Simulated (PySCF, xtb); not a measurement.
This singlet lies 0.26 eV below the relaxed triplet at the level B3LYP-D3(BJ)/def2-TZVP (PySCF); other levels give the other order.

Species: C₃H₆N, SMILES `C=C[N+]C` (singlet; the order of the spin states depends on the level) (charge 1, multiplicity 1).

Give a relaxed geometry from GFN2-xTB (xtb).

One answer among several that fit: the end point of this relaxation, one of several conformers (outside a Z-matrix the atoms follow the SMILES, hydrogens last).
Z-matrix (Å, degrees):
```
N
C 1 1.3182
C 1 1.3523 2 123.33
C 2 1.3723 1 116.96 3 179.69
H 4 1.0815 2 121.97 1 -179.89
H 4 1.0833 5 118.45 2 -179.85
H 2 1.0928 1 121.70 3 -0.31
H 3 1.0971 1 118.21 2 -0.01
H 3 1.1093 8 112.80 1 -126.16
H 3 1.1094 8 112.76 9 -107.77
```
